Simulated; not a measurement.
The tennessine anion Ts-, 118 electrons, occupied as [Rn] 5f14 6d10 7s2 7p6.

Method: scalar-relativistic Kohn-Sham, LDA (Slater exchange, Perdew-Wang correlation), spin-polarised, spherical densities, point nucleus; hard spherical wall at 5 bohr; computed with a radial shooting solver on a logarithmic mesh with Libxc functionals.

Energy parts (hartree):
| part | energy |
|---|---|
| total | -53157.8780 |
| kinetic | 76109.1654 |
| electron-nucleus | -147082.1955 |
| Hartree | 18537.6786 |
| exchange-correlation | -722.5265 |

Orbitals (lengths in bohr, moments of r in powers of bohr; <r^-3> diverges for s and p1/2; r(90%) holds 90 % of the orbital's charge):
orbital	occ.	eigenvalue (hartree)	<r^-3>	<1/r>	r(90%)
1s	2	-8087.608	-	222.3	0.0171
2s	2	-1687.374	-	52.02	0.0594
2p	6	-1204.899	145000	33.36	0.0647
3s	2	-456.6497	-	18.03	0.146
3p	6	-329.1890	38960	13.08	0.166
3d	10	-262.5683	3161	11.66	0.159
4s	2	-133.4736	-	7.779	0.301
4p	6	-92.49470	11540	5.980	0.348
4d	10	-67.22415	887.6	5.319	0.368
4f	14	-44.64631	208.3	4.942	0.358
5s	2	-36.28760	-	3.689	0.577
5p	6	-22.49464	3429	2.893	0.686
5d	10	-13.11544	236.6	2.477	0.781
5f	14	-4.66419	43.10	2.066	0.932
6s	2	-7.26302	-	1.719	1.14
6p	6	-3.31732	778.4	1.298	1.45
6d	10	-0.68267	36.97	0.9556	1.99
6f	0	0.78721	0.9196	0.4105	3.94
7s	2	-0.49447	-	0.6902	2.70
7p	6	0.18842	85.68	0.4658	3.66
7d	0	0.65859	5.759	0.3884	4.09

The highest occupied level is 7p at 5.127 eV. The density falls to 0.001 e/bohr^3 at r = 4.44 bohr. Summed over all electrons, <r^2> = 96.43 bohr^2, which gives a Langevin (diamagnetic) susceptibility term of -76.4 x 10^-6 cm^3/mol.

Timing: the run behind this needed 0.3 s of wall time on one thread (processor not recorded).
